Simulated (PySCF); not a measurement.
A PySCF script (with the pyscf-properties extension) for the NMR shieldings of SMILES CCOc1ccccc1, C8H10O, on a PBE0-D3(BJ)/def2-SVP geometry:

```python
import basis_set_exchange as bse
import numpy as np
from pyscf import gto, dft
from pyscf.prop import nmr

atoms = """
C     3.097173   -0.081906    0.088601
C     1.724135    0.534424    0.188767
O     0.772206   -0.482343   -0.014569
C    -0.539950   -0.173962    0.025641
C    -1.431330   -1.234851   -0.191340
C    -2.801006   -1.011850   -0.167175
C    -3.309160    0.267981    0.072694
C    -2.423111    1.318365    0.287149
C    -1.042156    1.110377    0.265824
H     3.872242    0.683131    0.240933
H     3.245269   -0.536831   -0.901592
H     3.225826   -0.865978    0.848865
H     1.575495    1.000512    1.181263
H     1.596302    1.331063   -0.568489
H    -1.015463   -2.226979   -0.377065
H    -3.483186   -1.848365   -0.338015
H    -4.387058    0.440898    0.091532
H    -2.804108    2.325151    0.476236
H    -0.370447    1.951651    0.437382
"""
names = dict.fromkeys(["C", "O", "H"], "pcSseg-1")
basis = {el: gto.basis.parse(bse.get_basis(n, elements=[el], fmt="nwchem")) for el, n in names.items()}
mol = gto.M(atom=atoms, basis=basis, charge=0, verbose=0)
mf = dft.RKS(mol, xc="PBE0")
mf.grids.level = 2
mf.grids.alignment = dft.numint.BLKSIZE   # the property module wants whole blocks of grid points
mf.conv_tol = 1e-9
mf.kernel()

calc = nmr.RKS(mf)   # GIAO
C = mf.mo_coeff
Co = C[:, mf.mo_occ > 0]
resp = mf.gen_response(singlet=True, hermi=2)
def vind(x):   # induced exchange potential for any number of trial vectors
    d = np.einsum("pi,xij,qj->xpq", C, 2 * x.reshape(-1, C.shape[1], Co.shape[1]), Co, optimize=True)
    return np.einsum("xpq,pi,qj->xij", resp(d - d.transpose(0, 2, 1)), C, Co, optimize=True).ravel()
mo1, _ = nmr.rhf.solve_mo1(calc, with_cphf=vind)
sigma = calc.kernel(mo1)
for i, s in enumerate(sigma):   # ppm
    print("%2d %-2s %9.2f" % (i, mol.atom_pure_symbol(i), np.trace(s) / 3))
```

Problem. What are the results?

Solution. 
```
 0 C     167.63
 1 C     121.85
 2 O     203.32
 3 C      20.45
 4 C      61.88
 5 C      49.31
 6 C      59.62
 7 C      49.47
 8 C      72.00
 9 H      30.10
10 H      29.64
11 H      29.64
12 H      27.64
13 H      27.66
14 H      24.19
15 H      23.89
16 H      24.27
17 H      23.89
18 H      24.64
```

These numbers come from an equivalent density-fitted implementation of the same equations, which agrees with the script to about 0.01 ppm for H and up to a few tenths of a ppm for heavy atoms, so last digits may differ.

Problem. Turn these shieldings into chemical shifts. Referencing at the same level of theory: 13C (184.41 ppm) and 1H (31.27 ppm) vs TMS; H2O for 17O (334.56 ppm).

Solution. Averaging equivalent atoms: C 3: 164.0; C 5/7: 135.0; C 6: 124.8; C 4/8: 117.5; C 1: 62.6; C 0: 16.8; O 2: 131.2; H 15/17: 7.38; H 16: 6.99; H 14/18: 6.85; H 12/13: 3.62; H 9/10/11: 1.47 ppm. Experimental scales use liquid or dissolved standards, which lie at an offset from isolated H2O (liquid H2O: subtract about 36 ppm).

Size and cost of the density-fitted run: 203 basis functions, 47 s wall time on 1 thread of an x86-64 server CPU, shared host.
